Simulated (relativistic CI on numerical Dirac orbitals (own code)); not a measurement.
# Electric-dipole transitions in Fm⁴²⁺

These numbers are calculated, not measured: Dirac-Coulomb-Breit CI, KLI orbitals optimised for each configuration, model QED (radiative potential, 1s self-energy scaled to tabulated hydrogen-like ionisation energies), unscaled Slater integrals (own radial code, finite nucleus).

Configuration list (outside the closed core [Ar] 3d10): 4s2 4p6 4d10 4f12, 4s2 4p6 4d9 4f13, 4s2 4p6 4d10 4f11 5s, 4s2 4p6 4d8 4f14, 4s2 4p6 4d10 4f10 5s2, 4s2 4p6 4d10 4f11 5p, 4s2 4p5 4d10 4f13, 4s2 4p6 4d10 4f10 5s 5p, 4s2 4p6 4d10 4f11 5d, 4s2 4p6 4d9 4f12 5s, 4s2 4p6 4d10 4f10 5p2, 4s2 4p6 4d10 4f10 5s 5d, 4s2 4p6 4d9 4f11 5s2, 4s2 4p4 4d10 4f14, 4s 4p6 4d10 4f13, 4s2 4p6 4d8 4f13 5s, 4s2 4p6 4d10 4f11 5f, 4s2 4p6 4d9 4f12 5p, 4s2 4p6 4d10 4f11 6s, 4s2 4p5 4d9 4f14, 4s2 4p6 4d10 4f11 5g, 4s2 4p6 4d10 4f11 6p, 4s2 4p6 4d8 4f13 5d, 4s2 4p6 4d10 4f11 6d, 4s2 4p5 4d10 4f12 5s, 4p6 4d10 4f14, 4s 4p6 4d9 4f14, 4s2 4p6 4d10 4f11 7s, 4s2 4p4 4d10 4f13 5s, 4s 4p6 4d10 4f12 5s, 4s 4p5 4d10 4f14, 4s 4p5 4d10 4f13 5s, 4p6 4d10 4f13 5s, 4s 4p6 4d10 4f12 6s. Levels of other configurations are missing.

| λ vac (nm) | Lower | Upper | A (s⁻¹) | E lower (Ry) | E upper (Ry) |
| --- | --- | --- | --- | --- | --- |
| 2.5828 | 4s2 4p6 4d10 4f12 3H_4 [11] | 4s2 4p6 4d9 4f13 3G°_3 [196] | 5.92e+12 | 2.9086 | 38.1914 |
| 2.6100 | 4s2 4p6 4d10 4f12 1I_6 [9] | 4s2 4p6 4d9 4f13 1H°_5 [194] | 5.84e+12 | 2.1542 | 37.0688 |
| 2.6257 | 4s2 4p6 4d10 4f12 3H_5 [4] | 4s2 4p6 4d9 4f13 3G°_4 [190] | 3.44e+12 | 1.3858 | 36.0909 |
| 2.8965 | 4s2 4p6 4d10 4f12 3H_6 [1] | 4s2 4p6 4d9 4f13 3G°_5 [149] | 4.43e+12 | 0.0000 | 31.4614 |
| 2.9025 | 4s2 4p6 4d10 4f12 3F_4 [2] | 4s2 4p6 4d9 4f13 3D°_3 [150] | 3.02e+12 | 0.1282 | 31.5238 |
| 2.9567 | 4s2 4p6 4d10 4f12 3H_5 [4] | 4s2 4p6 4d9 4f13 3G°_4 [169] | 1.84e+12 | 1.3858 | 32.2060 |
| 3.0024 | 4s2 4p6 4d10 4f12 1D_2 [3] | 4s2 4p6 4d9 4f13 1D°_2 [140] | 2.45e+12 | 0.6139 | 30.9653 |
| 3.0155 | 4s2 4p6 4d10 4f12 3F_4 [2] | 4s2 4p6 4d9 4f13 3F°_4 [122] | 1.79e+12 | 0.1282 | 30.3475 |
| 3.0165 | 4s2 4p6 4d10 4f12 3H_6 [1] | 4s2 4p6 4d9 4f13 3H°_6 [120] | 7.74e+11 | 0.0000 | 30.2096 |
| 5.4229 | 4s2 4p6 4d10 4f11 5s 5I°_8 [14] | 4s2 4p6 4d10 4f11 5p 5I_8 [199] | 6.45e+11 | 21.7368 | 38.5408 |
| 5.4317 | 4s2 4p6 4d10 4f11 5s 3H°_6 [18] | 4s2 4p6 4d10 4f11 5p 3I_7 [208] | 9.65e+11 | 22.2752 | 39.0521 |
| 5.4575 | 4s2 4p6 4d10 4f11 5s 3G°_5 [16] | 4s2 4p6 4d10 4f11 5p 3H_6 [203] | 8.03e+11 | 22.1369 | 38.8344 |
| 5.4576 | 4s2 4p6 4d10 4f11 5s 5G°_6 [30] | 4s2 4p6 4d10 4f11 5p 5H_7 [231] | 9.55e+11 | 23.5742 | 40.2715 |
| 5.4659 | 4s2 4p6 4d10 4f11 5s 5I°_8 [14] | 4s2 4p6 4d10 4f11 5p 5K_9 [197] | 1.05e+12 | 21.7368 | 38.4086 |
| 5.4696 | 4s2 4p6 4d10 4f11 5s 5I°_7 [26] | 4s2 4p6 4d10 4f11 5p 5K_8 [218] | 1.04e+12 | 23.1400 | 39.8006 |
| 5.4779 | 4s2 4p6 4d10 4f11 5s 3I°_7 [15] | 4s2 4p6 4d10 4f11 5p 3I_7 [200] | 6.61e+11 | 21.9146 | 38.5500 |
| 5.4809 | 4s2 4p6 4d10 4f11 5s 3I°_7 [15] | 4s2 4p6 4d10 4f11 5p 5I_8 [199] | 3.88e+11 | 21.9146 | 38.5408 |
| 5.4851 | 4s2 4p6 4d10 4f11 5s 3I°_7 [15] | 4s2 4p6 4d10 4f11 5p 3H_6 [198] | 9.34e+11 | 21.9146 | 38.5280 |
| 5.4874 | 4s2 4p6 4d10 4f11 5s 3K°_8 [35] | 4s2 4p6 4d10 4f11 5p 3L_9 [234] | 1.04e+12 | 23.6884 | 40.2949 |
| 5.5117 | 4s2 4p6 4d10 4f11 5s 3L°_9 [50] | 4s2 4p6 4d10 4f11 5p 3M_10 [256] | 1.03e+12 | 24.2059 | 40.7393 |

Terms are leading LS components. Brackets give the number of a level in order of energy, since labels repeat. The list gives strong lines, with weight on those to low levels, without lines whose two gauges differ by over a factor of 2.5, among the lowest 400 of 9960 levels, so that lines to higher ones, which can be the strongest, are missing. Levels whose partners in the same complex of configurations lie outside the list can be far off, and so can their lines. Rates are taken at the computed energies, electric ones in the length gauge.

At this charge energies of transitions that change n are usually good to better than 1 %, and those within a shell (Δn = 0) to a few per cent.

Task: From the table, what is the radiative lifetime of 4s2 4p6 4d10 4f11 5p 5I_8?

Result: The listed rates from this level add up to about 1.03e+12 s⁻¹, 100 % of its decay; with all channels τ = 9.66e-13 s.

LS names give the leading component of a level, which can be under half, so a name can repeat, a term be missing and a line seem to break the LS rules.

Time and hardware: the run behind this needed 13 s of wall time on one thread (processor not recorded).
